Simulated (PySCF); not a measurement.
(1Z,3Z)-1,4-dichlorobuta-1,3-diene (C4H4Cl2), SMILES C(/C=C\Cl)=C/Cl. Atoms are numbered in the order given.

```xyz
10

Cl     0.2778     2.8457     0.0000
C     -0.9254     1.6120     0.0000
C     -0.6582     0.2967     0.0000
C      0.6582    -0.2967     0.0000
C      0.9254    -1.6120     0.0000
Cl    -0.2778    -2.8457     0.0000
H     -1.9446     2.0023     0.0000
H     -1.5183    -0.3790     0.0000
H      1.5183     0.3790     0.0000
H      1.9446    -2.0023     0.0000
```
Charge 0, spin multiplicity 1.

Geometry: PBE0-D3(BJ)/def2-SVP. One conformer was computed; it need not be the lowest.

Calculation: B3LYP/def2-TZVP (PySCF).

ESP charges are fitted to the potential on shells at 1.4 to 2.0 van der Waals radii. Atomic charges (e):

```json
[
 {"atom": "Cl1", "ESP fit": "-0.03", "meta-Löwdin": "-0.04", "Löwdin": "…", "IAO": "-0.01", "Mulliken": "-0.09"},
 {"atom": "C2", "ESP fit": "-0.33", "meta-Löwdin": "-0.12", "Löwdin": "…", "IAO": "-0.16", "Mulliken": "-0.05"},
 {"atom": "C3", "ESP fit": "0.01", "meta-Löwdin": "-0.12", "Löwdin": "-0.21", "IAO": "-0.16", "Mulliken": "-0.13"},
 {"atom": "C4", "ESP fit": "0.01", "meta-Löwdin": "-0.12", "Löwdin": "-0.21", "IAO": "-0.16", "Mulliken": "-0.13"},
 {"atom": "C5", "ESP fit": "-0.33", "meta-Löwdin": "-0.12", "Löwdin": "…", "IAO": "-0.16", "Mulliken": "-0.05"},
 {"atom": "Cl6", "ESP fit": "-0.03", "meta-Löwdin": "-0.04", "Löwdin": "…", "IAO": "-0.01", "Mulliken": "-0.09"},
 {"atom": "H7", "ESP fit": "0.22", "meta-Löwdin": "0.14", "Löwdin": "…", "IAO": "0.17", "Mulliken": "0.14"},
 {"atom": "H8", "ESP fit": "0.12", "meta-Löwdin": "0.14", "Löwdin": "0.16", "IAO": "0.17", "Mulliken": "0.13"},
 {"atom": "H9", "ESP fit": "0.12", "meta-Löwdin": "0.14", "Löwdin": "0.16", "IAO": "0.17", "Mulliken": "0.13"},
 {"atom": "H10", "ESP fit": "0.22", "meta-Löwdin": "0.14", "Löwdin": "…", "IAO": "0.17", "Mulliken": "0.14"}
]
```

Task: Fill in the missing entries. (An estimate is asked for; the answer gives what the named calculation found.)

Result: 
- Cl1, Löwdin: 0.37
- C2, Löwdin: -0.45
- C5, Löwdin: -0.45
- Cl6, Löwdin: 0.37
- H7, Löwdin: 0.13
- H10, Löwdin: 0.13

Computed Mayer and Wiberg (Löwdin basis) orders of the bonds:
| bond | Mayer | Wiberg |
|---|---|---|
| Cl1–C2 | 1.13 | 1.74 |
| C2–C3 | 1.81 | 2.01 |
| C3–C4 | 1.11 | 1.33 |
| C4–C5 | 1.81 | 2.01 |
| C5–Cl6 | 1.13 | 1.74 |
| C2–H7 | 0.95 | 0.87 |
| C3–H8 | 0.93 | 0.80 |
| C4–H9 | 0.93 | 0.80 |
| C5–H10 | 0.95 | 0.87 |
